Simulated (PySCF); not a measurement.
## Substituent chemical shifts

Parent skeleton `[SiH3:1][CH2:2][O:3][SiH2:4][SH:5]`; one hydrogen on atom 2 is replaced by X. Hydrogens on one atom are averaged.

One averaged value for each set of equivalent atoms, no solvent, non-relativistic Hamiltonian, one computed conformer. GFN2-xTB structure; shieldings: GIAO PBE0/pcSseg-1; PySCF.

Chemical shifts δ = σref − σ; TMS for $^{29}$Si (σ = 349.16 ppm) and $^{13}$C (σ = 186.93 ppm) and $^{1}$H (σ = 31.72 ppm); $^{17}$O (σ = 336.08 ppm) against H2O; $^{33}$S (σ = 503.73 ppm) vs CS2, all at this level.

Parent (X = H): Si1 -76.8, C2 54.0, O3 -3.5, Si4 -12.2, S5 -257.5, H(Si1) 3.91, H(C2) 3.99, H(Si4) 5.48, H(S5) 0.28 ppm. Effects are Δδ = δ(X) − δ(H), positive for deshielding.

Known members:
```json
{"X": "COCH3", "Si1": "+12.7", "C2": "+24.5", "O3": "+56.4", "Si4": "-20.4", "S5": "+95.9", "H(Si1)": "+0.32", "H(C2)": "+0.94", "H(Si4)": "-0.06", "H(S5)": "+1.06"}
{"X": "iPr", "Si1": "-2.2", "C2": "+20.7", "O3": "+47.3", "Si4": "-4.7", "S5": "+15.8", "H(Si1)": "-0.09", "H(C2)": "+0.04", "H(Si4)": "+0.00", "H(S5)": "+0.07"}
{"X": "cPr", "Si1": "+10.0", "C2": "+21.4", "O3": "+54.2", "Si4": "-1.0", "S5": "+14.2", "H(Si1)": "+0.01", "H(C2)": "-1.08", "H(Si4)": "+0.14", "H(S5)": "+0.06"}
```

Four more derivatives gave (Δδ, ppm):
```
compound    Si1     C2     O3    Si4    S5  H(Si1)  H(C2)  H(Si4)  H(S5)
       1   +2.5  +43.1  +82.3  -10.2  -6.1   -0.05  +1.51   +0.04  +0.09
       2  +10.0  +16.2  +48.9  -10.3  +4.7   +0.22  +1.03   +0.08  -0.87
       3  +18.4  +12.2  +37.7   -0.3  -1.2   +0.06  +0.97   -0.08  +0.10
       4   +3.1  +49.6  +89.4   -4.7  -3.6   -0.08  +1.15   +0.09  +0.01
```

**Question.** Their substituents are 2-furyl, OC2H5, OSiH3, SSiH3. Which is which?

**Answer.** 1: X = OSiH3 ([SiH3]O[C@@H]([SiH3])O[SiH2]S); 2: X = SSiH3 ([SiH3]S[C@@H]([SiH3])O[SiH2]S); 3: X = 2-furyl ([SiH3][C@H](O[SiH2]S)c1ccco1); 4: X = OC2H5 (CCO[C@@H]([SiH3])O[SiH2]S).

Unscaled 17O shifts of doubly bonded oxygen tend to come out too high, by tens of ppm or more. Experimental scales use liquid or dissolved standards, which lie at an offset from isolated H2O (liquid H2O: subtract about 36 ppm).

Timing: 8 timed runs behind this (PBE0/pcSseg-1 NMR shielding; inputs of 13 to 22 atoms) needed 29 s to 2.2 min of wall time each (median 86 s), on one thread of Arm Neoverse N1. The hosts were shared with other jobs.
